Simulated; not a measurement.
Consider the formal exchange of groups at the Al–C bond: `[AlH2][CH]1N[SiH2]1` + `BC1CC1` → `B[C]1([AlH2])CC1` + `C1N[SiH2]1`.

Program: an electronic-structure code. Geometries: PBE0-D4/def2-TZVP. ΔE: electronic, gas phase. CCSD(T)/CBS is the MP2 limit (def2-TZVPP, def2-QZVPP) plus CCSD(T) − MP2 in def2-TZVPP, frozen cores. Functionals use def2-TZVPP.

```csv
level,ΔE (kJ/mol)
PBE0-D4,11.8
HF/def2-QZVPP,10.1
MP2/CBS(def2),8.2
CCSD/CBS(def2),10.1
```

**Question.** What does CCSD(T)/CBS give? (Best estimate.)

**Answer.** The calculation gave: +10.3 kJ/mol. The listed levels differ from it by 1.5, -0.2, -2.1, -0.2 kJ/mol.

Largest T1 diagnostic among the species: 0.013.

CCSD(T)/CBS has its own doubt, a few kJ/mol and more with outer-core shells, so smaller differences from it don't rank the levels.

Wall times of runs on species here: PBE0-D4/def2-TZVP vibrational analysis (3 runs), 72 s to 2.9 min each. They ran on 2 threads of Arm Neoverse V1 or Arm Neoverse V2. Shared hosts; development build.
